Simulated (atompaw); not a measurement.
## How hard is this rubidium PAW (atompaw) potential?

atompaw 4.2.0.5 input, output lines left out:

```
Rb 37
GGA-PBE scalarrelativistic loggrid 1500 logderivrange -4 5 226
5 5 3 0 0 0
5 0 1
5 1 0
0 0 0
c
c
c
v
v
c
c
v
v
c
2
3.00 2.70 2.70 2.60
n
n
y
-0.2
y
1
n
custom rrkj gramschmidtortho sinc
bessel
1.90
3.00
1.95
3.00
3.00
3.00
```

The pseudo-atom Hamiltonian at the reference potential is diagonalised in spherical Bessel functions j_l(qr) that vanish at 20 bohr, with q² up to the cutoff. All-electron valence levels (Ry): 4s -2.3441, 5s -0.1640, 4p -1.1733, 5p -0.0550.

Problem. How do the lowest levels (Ry) of each channel move with the cutoff, and are there ghosts?

Solution.

```
cutoff (Ry)     s #1     s #2     p #1     p #2    p #3    d #1    d #2    f #1  Σ f·Δε (mRy)
          8  -2.3237  -0.1579  -1.1040  -0.0442  0.0624  0.0040  0.0769  0.0811         463.1
         10  -2.3369  -0.1631  -1.1216  -0.0484  0.0586  0.0036  0.0762  0.0811         326.2
         12  -2.3422  -0.1638  -1.1462  -0.0528  0.0551  0.0035  0.0761  0.0811         167.2
         15  -2.3437  -0.1638  -1.1680  -0.0544  0.0540  0.0035  0.0761  0.0811          33.3
         18  -2.3440  -0.1640  -1.1720  -0.0545  0.0540  0.0035  0.0760  0.0811           8.5
         21  -2.3440  -0.1640  -1.1730  -0.0545  0.0539  0.0035  0.0760  0.0811           2.2
         25  -2.3440  -0.1640  -1.1732  -0.0546  0.0539  0.0035  0.0760  0.0811           1.3
         30  -2.3441  -0.1640  -1.1732  -0.0546  0.0539  0.0035  0.0760  0.0811           0.9
         35  -2.3441  -0.1640  -1.1733  -0.0546  0.0539  0.0035  0.0760  0.0811           0.4
         40  -2.3441  -0.1640  -1.1733  -0.0546  0.0539  0.0035  0.0760  0.0811           0.2
        400  -2.3441  -0.1640  -1.1734  -0.0546  0.0539  0.0035  0.0760  0.0811           0.0
```

Result: no extra level below or beside the all-electron valence levels (s, p, d, f tested); 10 mRy is reached at 18 Ry and 1 mRy at 30 Ry.

The atompaw run behind this took 6.6 s of wall time on one thread (processor not recorded).
